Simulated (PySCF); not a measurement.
A side-by-side comparison of computed properties.

First species: C₄H₁₀F₂SSi₂.
InChI=1S/C4H10F2SSi2/c5-8-7-9(6)4-2-1-3-4/h4,9H,1-3,8H2/t9-/m1/s1

Second species: C₃H₁₂N₂Si₃.
SMILES: `CN[Si]([SiH3])([SiH3])CC#N`

Levels: PBE0/pcSseg-1 for dipole moment, HOMO energy, LUMO energy and HOMO–LUMO gap; GFN2-xTB for rotational constant A and rotational constant C. Geometries: GFN2-xTB. All species are isolated and taken at one optimised geometry, non-relativistic unless stated. Electronic properties by PySCF.

The conformers computed, where there is a choice (atom-mapped SMILES and torsion angles):
- `[F:1][SiH2:2][S:3][Si@@H:4]([F:5])[CH:6]1[CH2:7][CH2:8][CH2:9]1`: F1–Si2–S3–Si4 51°, Si2–S3–Si4–F5 53°, S3–Si4–C6–C7 -67°
- `[CH3:1][NH:2][Si:3]([SiH3:4])([SiH3:5])[CH2:6][C:7]#[N:8]`: C1–N2–Si3–Si4 46°, N2–Si3–C6–C7 -171°

```csv
property,column X,column Y
dipole moment,5.21 D,1.51 D
HOMO energy,-6.99 eV,-7.86 eV
LUMO energy,-0.84 eV,-0.31 eV
HOMO–LUMO gap,6.15 eV,7.55 eV
rotational constant A,1.080 GHz,2.521 GHz
rotational constant C,0.752 GHz,0.446 GHz
```

**Question.** Which column belongs to which species?

**Answer.** Column X is the second species and column Y the first. The first has 19 atoms and 96 electrons, the second 20 and 86.

**Question.** How does each property change from the first species to the second?

**Answer.** dipole moment +3.70 D; HOMO energy +0.87 eV; LUMO energy -0.53 eV; HOMO–LUMO gap -1.40 eV; rotational constant A -1.441 GHz; rotational constant C +0.306 GHz.

On the first: In atomic units the dipole is 0.60 e·bohr (1 au = 2.5417 D). A dipole of 1.51 D is allowed in C1, and pure rotational transitions are dipole-allowed.

On the second: The dipole matches unit charges of opposite sign 1.08 Å apart (1 e·Å = 4.8032 D). A dipole of 5.21 D is allowed in C1, and pure rotational transitions are dipole-allowed.

Of two timed runs behind this (PBE0/pcSseg-1 NMR shielding; inputs of 19 to 20 atoms), the shorter took 71 s of wall time and the longer 2.1 min, on one thread of Arm Neoverse V1 or Intel Xeon at 2.5 GHz. The hosts were shared, so the times are rough.
